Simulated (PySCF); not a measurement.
Compound: Mo(C5H4Me)2(CN)2, C14H14MoN2 (singlet state).
Bonds: Mo1–C2, Mo1–C4, Mo1–C5, Mo1–C6, Mo1–C7, Mo1–C15, Mo1–C17, Mo1–C18, Mo1–C19, Mo1–C20, Mo1–C28, Mo1–C30, C2–C3, C2–C4, C2–C7, C4–C5, C5–C6, C6–C7, C15–C16, C15–C17, C15–C20, C17–C18, C18–C19, C19–C20, C28–N29, C30–N31. Hydrogens: H8, H9, H10 on C3; H11 on C4; H12 on C5; H13 on C6; H14 on C7; H21, H22, H23 on C16; H24 on C17; H25 on C18; H26 on C19; H27 on C20.

Level of theory: PBE0-D3(BJ)/def2-SVP geometry optimisation, gas phase, def2 core potentials past Kr in PySCF 2.14.0.

(1) How far are the bound atoms from Mo1?

(2) List the angles at Mo1, the widest 15.

(3) Describe the arrangement about Mo1 in numbers.

(4) What are the other bond lengths?

(5) Give some angles away from the centre.

(6) What are the rotational constants (commonest isotopes, rigid rotor)?

Answers

(1) 12 atoms: C30 2.079 Å, C28 2.084 Å, C17 2.243 Å, C15 2.269 Å, C2 2.293 Å, C18 2.307 Å, C20 2.313 Å, C4 2.315 Å, C7 2.316 Å, C5 2.327 Å, C6 2.331 Å, C19 2.366 Å. The nearest atom not counted as bound is H24, at 2.96 Å.

(2) 
```json
{"angle": "C7–Mo1–C19", "degrees": "170.6", "distance of the outer atoms (Å)": "4.67"}
{"angle": "C4–Mo1–C20", "degrees": "162.9", "distance of the outer atoms (Å)": "4.58"}
{"angle": "C2–Mo1–C20", "degrees": "154.0", "distance of the outer atoms (Å)": "4.49"}
{"angle": "C2–Mo1–C19", "degrees": "152.9", "distance of the outer atoms (Å)": "4.53"}
{"angle": "C4–Mo1–C15", "degrees": "152.1", "distance of the outer atoms (Å)": "4.45"}
{"angle": "C2–Mo1–C15", "degrees": "145.9", "distance of the outer atoms (Å)": "4.36"}
{"angle": "C5–Mo1–C20", "degrees": "145.5", "distance of the outer atoms (Å)": "4.43"}
{"angle": "C2–Mo1–C18", "degrees": "145.0", "distance of the outer atoms (Å)": "4.39"}
{"angle": "C7–Mo1–C18", "degrees": "142.2", "distance of the outer atoms (Å)": "4.37"}
{"angle": "C2–Mo1–C17", "degrees": "141.9", "distance of the outer atoms (Å)": "4.29"}
{"angle": "C6–Mo1–C19", "degrees": "140.7", "distance of the outer atoms (Å)": "4.42"}
{"angle": "C7–Mo1–C20", "degrees": "137.1", "distance of the outer atoms (Å)": "4.31"}
{"angle": "C6–Mo1–C28", "degrees": "135.8", "distance of the outer atoms (Å)": "4.09"}
{"angle": "C5–Mo1–C30", "degrees": "134.9", "distance of the outer atoms (Å)": "4.07"}
{"angle": "C6–Mo1–C20", "degrees": "133.5", "distance of the outer atoms (Å)": "4.27"}
```

(3) Angles from 35.1° to 170.6°. Some of the bound atoms are bonded to each other. The Mo–C distances aren't all alike: 2.079 to 2.366 Å.

(4) C2–C3, C15–C16 1.491 Å; C2–C4 and 3 like bonds 1.436 Å; C4–C5, C6–C7, C19–C20 1.411 Å; C5–C6 1.428 Å; C17–C18 1.433 Å; C18–C19 1.412 Å; C28–N29, C30–N31 1.166 Å. (A selection.)

(5) Mo1–C2–C3 125.8°, Mo1–C2–C4 72.6°, C3–C2–C4 126.5°, C3–C2–C7 126.1°, C4–C2–C7 106.9°, Mo1–C4–C2 71.0°, Mo1–C4–C5 72.8°, C2–C4–C5 108.2°, Mo1–C5–C4 71.9°, Mo1–C5–C6 72.3°.

(6) A = 648.9, B = 475.9, C = 464.6 MHz: an asymmetric top.

Point group: C1 (no symmetry element, even within 0.4 Å). Charge 0, singlet. Whether it is a minimum is left open (no frequencies).

On 2 threads, AMD EPYC 7R43 (x86_64), no GPU, on a shared host, this took 16 min wall, 37 min CPU and 3.4 GiB of memory at its peak. These figures are those of the optimisation.
